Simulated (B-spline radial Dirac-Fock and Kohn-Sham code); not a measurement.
## Conversion-electron coefficients: Ac, 500 keV

Z = 89 (actinium), transition energy 500 keV. The computed values come from a radial finite-basis atomic code: a Dirac-Hartree-Slater potential of the neutral atom with a Latter tail (no hole, which puts coefficients of high multipoles low close above an edge), finite nucleus with surface currents. Subshells that would emit electrons below 1 keV are left out.

Input of the calculation (task.json; shells as n, l, electrons):

```json
{"items": [{
  "Z": 89,
  "q": 0,
  "cfg": [[1, 0, 2], [2, 0, 2], [2, 1, 6], [3, 0, 2], [3, 1, 6], [3, 2, 10], [4, 0, 2], [4, 1, 6], [4, 2, 10], [4, 3, 14], [5, 0, 2], [5, 1, 6], [5, 2, 10], [6, 0, 2], [6, 1, 6], [6, 2, 1], [7, 0, 2]],
  "A": 227,
  "rrms": 5.6697,
  "do": "conversion",
  "gamma": [500],
  "edges": {"K": 106755.0, "L1": 19840.0, "L2": 19083.0, "L3": 15871.0, "M1": 5002.0, "M2": 4656.0, "M3": 3909.0, "M4": 3370.0, "M5": 3219.0, "N1": 1269.0, "N2": 1080.0, "N3": 890.0, "N4": 675.0, "N5": 639.0, "N6": 319.0, "N7": 319.0, "O1": 272.0, "O2": 215.0, "O3": 167.0, "O4": 80.0, "O5": 80.0}
}]}
```

Launch: `python xray2_run.py task.json out`

```csv
subshell,electron energy (keV),E1,E4,M3,M4,M5
K,393.25,0.00996,0.155,0.855,1.78,3.73
L1,480.16,0.00137,0.0558,0.222,0.599,1.62
L2,480.92,0.000238,0.192,0.0489,0.170,0.567
L3,484.13,0.000142,0.0340,0.0370,0.235,1.18
M1,495.00,0.000315,0.0152,0.0566,0.159,0.448
M2,495.34,6.13e-05,0.0536,0.0135,0.0482,0.164
M3,496.09,3.83e-05,0.00983,0.0110,0.0720,0.373
M4,496.63,6.47e-07,0.000617,0.000193,0.00162,0.0105
M5,496.78,7.81e-07,0.000268,2.92e-05,0.000665,0.00754
N1,498.73,8.44e-05,0.00425,0.0155,0.0440,0.126
N2,498.92,1.63e-05,0.0146,0.00367,0.0132,0.0451
N3,499.11,1.02e-05,0.00266,0.00298,0.0197,0.103
N4,499.32,1.94e-07,0.000188,5.89e-05,0.000497,0.00324
N5,499.36,2.32e-07,8.15e-05,8.86e-06,0.000203,0.00232
N6,499.68,4.84e-10,7.94e-08,2.12e-08,4.83e-07,6.75e-06
N7,499.68,7.80e-10,5.96e-08,4.67e-09,4.95e-08,1.62e-06
total,,0.0123,0.544,1.27,3.17,8.47
```

Q: For a pure M3 transition, what fraction of decays emits a photon?

A: 1/(1 + α) = 0.440 with the total α = 1.27; the total includes the outer subshells that are not listed.
